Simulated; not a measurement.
## Ligand exchange: C3H7FSn + SiH2(NH2)(SiH3) → C3H9NSn + SiH2(SiH3)F

Gas-phase species: C3H7FSn `C[CH](C)[Sn][F]`, singlet; SiH2(NH2)(SiH3), singlet; C3H9NSn `C[CH](C)[Sn][NH2]`, singlet; SiH2(SiH3)F, singlet. The partners trade F for NH2: Sn–F and Si–NH2 bonds give way to Sn–NH2 and Si–F.

Shapes, held fixed at every level: PBE0-D4/def2-TZVP. Flexible molecules stand in one conformer, not always the lowest. Programs: an electronic-structure code. Electronic energies: no zero-point or thermal term.

```json
{"level": "HF/def2-TZVPP", "kind": "Hartree–Fock", "ΔE (kJ/mol)": "-20.0", "less CCSD(T)/def2-TZVPP": "+8.7"}
{"level": "B3LYP-D4/def2-TZVPP", "kind": "global hybrid", "ΔE (kJ/mol)": "-19.1", "less CCSD(T)/def2-TZVPP": "+9.6"}
{"level": "PBE0-D4/def2-TZVPP", "kind": "global hybrid", "ΔE (kJ/mol)": "-17.2", "less CCSD(T)/def2-TZVPP": "+11.5"}
{"level": "r2SCAN0-D4/def2-TZVPP", "kind": "global hybrid", "ΔE (kJ/mol)": "-19.9", "less CCSD(T)/def2-TZVPP": "+8.8"}
{"level": "wB97X-V/def2-TZVPP", "kind": "range-separated hybrid", "ΔE (kJ/mol)": "-15.3", "less CCSD(T)/def2-TZVPP": "+13.4"}
{"level": "CCSD(T)/def2-SVP", "kind": "coupled cluster or CI", "ΔE (kJ/mol)": "-20.4", "less CCSD(T)/def2-TZVPP": "+8.3"}
{"level": "CCSD/def2-SVP", "kind": "coupled cluster or CI", "ΔE (kJ/mol)": "-17.4", "less CCSD(T)/def2-TZVPP": "+11.3"}
{"level": "CCSD(T)/def2-TZVPP", "kind": "coupled cluster or CI", "ΔE (kJ/mol)": "-28.7", "less CCSD(T)/def2-TZVPP": "0.0"}
```

The highest level, CCSD(T)/def2-TZVPP, gives ΔE = -28.7 kJ/mol; the levels span -28.7 to -15.3. The column of differences is taken from that level and isn't an error. No measured value is set beside it here. For atoms past krypton def2 sets carry core potentials with scalar relativity. Outer-core shells of Sn are correlated, in sets that cover them unevenly. CCSD(T)/def2-TZVPP lies outside the range of the other correlated levels here, so it shouldn't be taken on trust.

Timing: 26 timed runs behind this (inputs of 8 to 14 atoms) took 1.1 s to 24 min of wall time each (median 8.5 s), on 2 to 4 threads of Arm Neoverse V2 (where recorded), plus one NVIDIA H100 GPU for one of the runs. Among them: PBE0-D4/def2-TZVPP single point (4 runs), 1.9 to 7.5 s each on 2 to 4 threads; CCSD(T)/def2-TZVPP single point (4 runs), 6.5 s to 24 min each on 2 to 4 threads, plus one NVIDIA H100 GPU for one of the runs. The times give a sense of scale, and aren't a controlled comparison. Some hosts and some GPUs were shared, and the program was a development build.
